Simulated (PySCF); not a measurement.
Method: PySCF with PBE-D3(BJ)/def2-TZVP // B3LYP-D3(BJ)/def2-SVP. All species are isolated molecules in the gas phase. Excitations are Tamm–Dancoff values on a coarser integration grid. The basis has no diffuse functions, so Rydberg states are missing or too high.

Reference species (SMILES): `CC1=C(C)C(C)=C(C)[SiH2]1` (neutral, multiplicity 1).

```yaml
dipole_moment: 1.14 D
brightest of the four lowest singlets (TDA): 4.09 eV
S1 excitation (TDA): 4.09 eV
```

After one change: the dipole moment falls by 0.73 D; the brightest of the four lowest singlets (TDA) increases by 0.16 eV; the S1 excitation (TDA) rises by 0.16 eV.

Question: What was changed between the two runs? The new species is one of these.
A) `CC1=C[Si](C)(C)C=C1C`
B) `CC1=C(C)[Si](C)(C)C=C1`
C) `CC1=C[Si@@H](C)C(C)=C1C`

Answer: B, `CC1=C(C)[Si](C)(C)C=C1`
